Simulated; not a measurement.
Values are calculated unless marked as measured or tabulated.
All-electron atom: the cerium ion Ce3+ in [Xe] 4f1.

Code: a radial shooting solver on a logarithmic mesh with Libxc functionals. Model: scalar-relativistic Kohn-Sham, LDA (Slater exchange, Perdew-Wang correlation), spin-polarised, spherical densities, finite nucleus; open shells are filled with parallel spins first (spin-orbit coupling, left out, can overturn this in heavy ions); Fermi nuclear charge, rms radius 4.8771 fm.

Energy parts (hartree):
total: -8852.1182
kinetic: 9379.3138
electron-nucleus: -21400.5357
Hartree: 3371.0619
exchange-correlation: -201.9581

Orbitals (lengths in bohr, moments of r in powers of bohr; <r^-3> diverges for s and p1/2):
| orbital | occ. | eigenvalue (hartree) | <r^-3> | <r^2> | <r> |
|---|---|---|---|---|---|
| 1s up | 1 | -1479.120 | - | 0.0008221 | 0.02459 |
| 1s down | 1 | -1479.120 | - | 0.0008221 | 0.02459 |
| 2s up | 1 | -237.6100 | - | 0.01308 | 0.1053 |
| 2s down | 1 | -237.6098 | - | 0.01308 | 0.1053 |
| 2p up | 3 | -213.0203 | 7964 | 0.01042 | 0.09240 |
| 2p down | 3 | -213.0201 | 7964 | 0.01042 | 0.09240 |
| 3s up | 1 | -51.83593 | - | 0.08896 | 0.2791 |
| 3s down | 1 | -51.82593 | - | 0.08894 | 0.2790 |
| 3p up | 3 | -44.01239 | 1593 | 0.08892 | 0.2770 |
| 3p down | 3 | -44.00248 | 1594 | 0.08889 | 0.2769 |
| 3d up | 5 | -32.86280 | 218.5 | 0.07591 | 0.2538 |
| 3d down | 5 | -32.85495 | 218.6 | 0.07587 | 0.2537 |
| 4s up | 1 | -11.17816 | - | 0.4589 | 0.6377 |
| 4s down | 1 | -11.15090 | - | 0.4588 | 0.6376 |
| 4p up | 3 | -8.62150 | 345.6 | 0.5184 | 0.6752 |
| 4p down | 3 | -8.59408 | 345.6 | 0.5183 | 0.6751 |
| 4d up | 5 | -4.93913 | 38.89 | 0.6428 | 0.7445 |
| 4d down | 5 | -4.91174 | 38.89 | 0.6430 | 0.7446 |
| 4f up | 1 | -1.07653 | 4.409 | 1.420 | 1.054 |
| 4f down | 0 | -1.05229 | 4.377 | 1.446 | 1.061 |
| 5s up | 1 | -2.35637 | - | 2.516 | 1.498 |
| 5s down | 1 | -2.33945 | - | 2.529 | 1.502 |
| 5p up | 3 | -1.70036 | 53.91 | 3.298 | 1.711 |
| 5p down | 3 | -1.68704 | 53.32 | 3.321 | 1.717 |

The highest occupied level is 4f up at -29.294 eV. The density falls to 0.001 e/bohr^3 at r = 3.46 bohr. Spin moment in Bohr magnetons: 1. The spin density at the nucleus is -0.093 e/bohr^3 (1s 0.002, 2s -0.085, 3s -1.233, 4s -0.198, 5s 1.421). For comparison, the ionisation energy in NIST's Atomic Spectra Database is 36.91 eV (semi-empirical). In exact Kohn-Sham theory the highest level is minus the ionisation energy, but local and semilocal functionals leave it too shallow, through self-interaction and a potential that decays too fast; potentials with the right tail come closer. The electron density at the nucleus is 3.961e+05 e/bohr^3 (large components only). Summed over all electrons, <r^2> = 38.34 bohr^2, which gives a Langevin (diamagnetic) susceptibility term of -30.4 x 10^-6 cm^3/mol.

Time and hardware: the calculation behind this took 0.24 s of wall time on one thread (processor not recorded).
